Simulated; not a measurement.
The same redistribution along the group B, Ga, In.

Gas-phase electronic energies from the program, PBE0-D4/def2-TZVP geometries. CCSD(T)/CBS is the MP2 limit (def2-TZVPP, def2-QZVPP) plus CCSD(T) − MP2 in def2-TZVPP, frozen cores. DFT in def2-TZVPP. def2 core potentials past Kr. For Ga, In outer-core shells are correlated without core-valence functions, which leaves a few kJ/mol of doubt a bond. Scalar relativity is left out up to krypton. One conformer a species, not always the lowest.

| reaction | B2PLYP (eV) | CCSD(T)/CBS(def2) (eV) |
| --- | --- | --- |
| `CN(C)B(F)S` + `O[SiH2][SiH3]` → `CN(C)B(O)F` + `[SiH3][SiH2]S` | -0.27 | -0.28 |
| `C[N](C)[Ga]([F])[SH]` + `O[SiH2][SiH3]` → `C[N](C)[Ga]([OH])[F]` + `[SiH3][SiH2]S` | 0.60 | 0.59 |
| `C[N](C)[In]([F])[SH]` + `O[SiH2][SiH3]` → `C[N](C)[In]([OH])[F]` + `[SiH3][SiH2]S` | 0.96 | 0.91 |

Largest T1 diagnostic: 0.016, for `C[N](C)[In]([OH])[F]`.

Wall times of runs on species here: PBE0-D4/def2-TZVP vibrational analysis (3 runs), 80 s to 2.1 min each. They ran on 2 threads of AMD EPYC 7R13 or Arm Neoverse V1, plus one NVIDIA H100 GPU for one of the runs. Shared hosts and GPUs; development build.
